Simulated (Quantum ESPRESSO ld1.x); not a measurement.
Values are calculated unless marked as measured or tabulated.
The run below uses ld1.x (Quantum ESPRESSO 7.5).

```
 &input
    zed=85.0,
    iswitch=1,
    rel=0,
    dft='PBE',
    config='[Hg] 6p1',
    verbosity='high',
    prefix='ld1',
    max_out_wfc=37,
    file_charge='ld1.rho',
 /
```

It prints (banner and zero overlaps left out):

```
     Program LD1 v.7.5 starts

     --------------------------- All-electron run ----------------------------

     atomic number is 85.00
     dft =PBE   lsd =0 sic =0 latt =0  beta=0.20 tr2=1.0E-14
     Exchange-correlation= PBE
                           (   1   4   3   4   0   0   0)
     mesh =2007 r(mesh) = 100.01786 a.u. xmin = -7.00 dx = 0.00800
     1 Ry =  13.60569312 eV

     n l     nl                  e(Ry)          e(Ha)          e(eV)
     1 0     1S 1( 2.00)   -6261.924626525   -3130.962313263 -85197.8248278
     2 0     2S 1( 2.00)   -1067.232413341    -533.616206670 -14520.4367068
     2 1     2P 1( 6.00)   -1029.387252143    -514.693626071 -14005.5270574
     3 0     3S 1( 2.00)    -261.243366838    -130.621683419  -3554.3970796
     3 1     3P 1( 6.00)    -243.081521821    -121.540760910  -3307.2925898
     4 0     4S 1( 2.00)     -62.759249088     -31.379624544   -853.8830837
     4 1     4P 1( 6.00)     -54.657046847     -27.328523424   -743.6470064
     3 2     3D 1(10.00)    -209.174571397    -104.587285698  -2845.9650276
     5 0     5S 1( 2.00)     -13.931191483      -6.965595742   -189.5435162
     5 1     5P 1( 6.00)     -11.069218059      -5.534609029   -150.6043840
     4 2     4D 1(10.00)     -39.648625746     -19.824312873   -539.4470347
     6 0     6S 1( 2.00)      -3.783181807      -1.891590903    -51.4728107
     5 2     5D 1(10.00)      -6.274855741      -3.137427871    -85.3737616
     4 3     4F 1(14.00)     -19.148276113      -9.574138056   -260.5255686
     6 1     6P 1( 1.00)      -3.032250236      -1.516125118    -41.2558662

     final scf error:  5.2E-15 reached in  31 iterations

     Etot =  -42534.490463 Ry,  -21267.245232 Ha, -578711.224383 eV

     Ekin =   42525.225015 Ry,   21262.612507 Ha,  578585.161539 eV
     Encl = -100874.117529 Ry,  -50437.058765 Ha,-1372462.287159 eV
     Eh   =   16579.921888 Ry,    8289.960944 Ha,  225581.329211 eV
     Exc  =    -765.519836 Ry,    -382.759918 Ha,  -10415.427974 eV

     normalization and overlap integrals

     s(1S/1S) =  1.000000  <r> =   0.0178  <r2> =    0.0004  r(max) =   0.0119
     s(2S/2S) =  1.000000  <r> =   0.0747  <r2> =    0.0065  r(max) =   0.0641
     s(2P/2P) =  1.000000  <r> =   0.0631  <r2> =    0.0048  r(max) =   0.0497
     s(3S/3S) =  1.000000  <r> =   0.1874  <r2> =    0.0400  r(max) =   0.1744
     s(3P/3P) =  1.000000  <r> =   0.1781  <r2> =    0.0366  r(max) =   0.1635
     s(4S/4S) =  1.000000  <r> =   0.4065  <r2> =    0.1859  r(max) =   0.3849
     s(4P/4P) =  1.000000  <r> =   0.4080  <r2> =    0.1886  r(max) =   0.3819
     s(3D/3D) =  1.000000  <r> =   0.1549  <r2> =    0.0280  r(max) =   0.1276
     s(5S/5S) =  1.000000  <r> =   0.8796  <r2> =    0.8644  r(max) =   0.8231
     s(5P/5P) =  1.000000  <r> =   0.9322  <r2> =    0.9759  r(max) =   0.8567
     s(4D/4D) =  1.000000  <r> =   0.4092  <r2> =    0.1927  r(max) =   0.3728
     s(6S/6S) =  1.000000  <r> =   2.0024  <r2> =    4.4545  r(max) =   1.8466
     s(5D/5D) =  1.000000  <r> =   1.0948  <r2> =    1.3665  r(max) =   0.9582
     s(4F/4F) =  1.000000  <r> =   0.4094  <r2> =    0.1981  r(max) =   0.3228
     s(6P/6P) =  1.000000  <r> =   2.2383  <r2> =    5.5761  r(max) =   2.0490

     ------------------------ End of All-electron run ------------------------
```

Run on one thread of a shared host, so times are rough (Intel(R) Xeon(R) Processor @ 2.60GHz): 0.52 s of CPU time, 0.96 s wall, 31 iterations on 2007 mesh points.
